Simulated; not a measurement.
TaS(OiPr)3 (C₉H₂₁O₃STa). Charge 0, multiplicity 1. Geometry PBE-D4/def2-SVP; atoms count from 1.

| atom | x (Å) | y (Å) | z (Å) |
| --- | --- | --- | --- |
| Ta1 | -0.1880 | -0.2392 | -0.0608 |
| S2 | 1.8681 | -1.0071 | -0.2518 |
| O3 | -1.2589 | -1.4956 | 0.8867 |
| C4 | -1.2267 | -2.6256 | 1.7656 |
| C5 | -0.4072 | -2.2875 | 3.0108 |
| C6 | -0.6998 | -3.8480 | 1.0177 |
| H7 | -2.2859 | -2.8043 | 2.0626 |
| H8 | 0.6491 | -2.0912 | 2.7296 |
| H9 | -0.4253 | -3.1265 | 3.7352 |
| H10 | -0.8120 | -1.3858 | 3.5137 |
| H11 | -1.3208 | -4.0561 | 0.1233 |
| H12 | 0.3451 | -3.6728 | 0.6870 |
| H13 | -0.7176 | -4.7441 | 1.6703 |
| O14 | -0.9043 | 0.0397 | -1.8012 |
| C15 | -0.5847 | 0.2309 | -3.1820 |
| C16 | 0.3603 | 1.4211 | -3.3340 |
| C17 | -1.8870 | 0.3918 | -3.9599 |
| H18 | -0.0606 | -0.6905 | -3.5281 |
| H19 | -0.1279 | 2.3518 | -2.9768 |
| H20 | 0.6471 | 1.5633 | -4.3955 |
| H21 | 1.2853 | 1.2570 | -2.7447 |
| H22 | -2.5469 | -0.4836 | -3.8016 |
| H23 | -2.4279 | 1.3004 | -3.6246 |
| H24 | -1.6844 | 0.4854 | -5.0458 |
| O25 | -0.1222 | 1.4032 | 0.8942 |
| C26 | 0.7236 | 2.3600 | 1.5415 |
| C27 | 1.6969 | 2.9567 | 0.5276 |
| C28 | 1.4243 | 1.7055 | 2.7298 |
| H29 | 0.0432 | 3.1606 | 1.9121 |
| H30 | 2.3695 | 2.1663 | 0.1344 |
| H31 | 2.3182 | 3.7461 | 0.9963 |
| H32 | 1.1478 | 3.4066 | -0.3237 |
| H33 | 0.6829 | 1.2757 | 3.4327 |
| H34 | 2.0894 | 0.8898 | 2.3779 |
| H35 | 2.0374 | 2.4461 | 3.2817 |

In the def2 sets Ta takes a core potential; there is no spin–orbit coupling. Single mean-field runs in def2-TZVP are fitted with def2-universal-jkfit.

Q: Estimate the Mulliken populations of the heavy atoms from the PBE0/def2-TZVP orbitals of the program.

A: 
```
atom  charge (e)  d electrons
 Ta1        1.15         2.71
  S2       -0.47            –
  O3       -0.46            –
  C4        0.14            –
  C5       -0.39            –
  C6       -0.38            –
 O14       -0.46            –
 C15        0.12            –
 C16       -0.39            –
 C17       -0.34            –
 O25       -0.47            –
 C26        0.14            –
 C27       -0.39            –
 C28       -0.39            –
```
Mulliken values depend strongly on the basis.

Q: And the Mayer bond orders between heavy atoms (over 0.3)?

A: Ta1–S2 2.17 (2.20 Å); Ta1–O3 1.11 (1.90 Å); Ta1–O14 1.12 (1.90 Å); Ta1–O25 1.10 (1.90 Å); O3–C4 0.91 (1.43 Å); C4–C5 1.00 (1.53 Å); C4–C6 0.99 (1.53 Å); O14–C15 0.90 (1.43 Å); C15–C16 1.00 (1.53 Å); C15–C17 0.99 (1.53 Å); O25–C26 0.90 (1.43 Å); C26–C27 0.99 (1.53 Å); C26–C28 0.99 (1.53 Å).
